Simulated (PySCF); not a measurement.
Polarisability and C₆ of Cf(75+) (californium, charge +75)

[Ar] 3d5, high-spin 6S determinant. Calculation: PySCF 2.14, in an even-tempered Gaussian basis (17 s from 25 bohr⁻², ratio 2.5; 13 p from 33 bohr⁻², ratio 2.5; 7 d from 33 bohr⁻², ratio 2.5; 4 f from 120 bohr⁻², ratio 2.7; 3 g from 180 bohr⁻², ratio 2.7); the spin-free X2C one-electron Hamiltonian (Gaussian nucleus). Coupled (time-dependent) response in atomic units; α is the mean over directions.

| method | mean α (bohr³) | C₆ (like pair) | S(−4) |
| --- | --- | --- | --- |
| UHF | 0.0006542 | 2.417e-05 | 2.975e-07 |
| PBE0 | 0.0006530 | 2.419e-05 | 2.943e-07 |

S(−4) is the Cauchy moment in α(ω) = α(0) + S(−4) ω² + …

α(iu) at UHF:

```csv
u (hartree),α(iu) (bohr³)
0,0.0006542
8.00,0.0006359
16.0,0.0005891
32.0,0.0004729
48.0,0.0003818
64.0,0.0003212
80.0,0.0002802
120,0.0002174
160,0.0001778
240,0.0001249
400,6.868e-05
```

A single London oscillator, α(iu) = α/(1 + u²/ω²), gives C₆ = (3/4) ω α². Matching the computed C₆ needs ω = 4 × 2.417e-05 / (3 × 0.0006542²) = 75.3 hartree.

For an ion, C₆ is the dispersion term alone; charge-induced terms of lower order in 1/R come first.

Spin-orbit coupling, which splits the p, d and f shells strongly at this Z, is absent. Spin-orbit coupling is strong in this species (close to jj coupling), so the high-spin LS determinant is a model state, not a physical level.
